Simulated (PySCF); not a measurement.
Ga(F)2(Cl)(OH2) (ClF₂GaH₂O), SMILES O.[F][Ga]([F])[Cl] (of its parts, which are bonded in the computed structure), neutral, multiplicity 1. Atoms are numbered in the order given.

```xyz
7

Ga     0.1188     0.1985     0.0000
F      0.8998     0.7241    -1.4843
F      0.8998     0.7241     1.4843
Cl    -1.9610    -0.2363     0.0000
O      1.2302    -1.5345     0.0000
H      1.8089    -1.4469     0.7781
H      1.8089    -1.4469    -0.7781
```

Coordinates come from a r2SCAN-D4/def2-SVP optimisation. The structure was generated by enumeration; whether it is a known compound was not checked.

Level of theory: PySCF with PBE/def2-TZVP.

Isolated molecule, no solvent.

```
Item                                                                                                             Value
---------------------------------------------------------------------------------------------  -----------------------
total energy                                                                                       -2660.72982 hartree
point group                                                                                                         Cs
highest occupied level                                                                                        -7.76 eV
lowest empty level                                                                                            -2.05 eV
orbital gap                                                                                                    5.70 eV
dipole moment                                                                                                0.859 e·Å
quadrupole, principal values (traceless, Buckingham form, about the centre of nuclear charge)  -8.23, -7.08, 15.30 D·Å
mean static polarisability                                                                        43.6 bohr³ (6.46 Å³)
polarisability, principal values                                                                37.8, 39.8, 53.1 bohr³
```
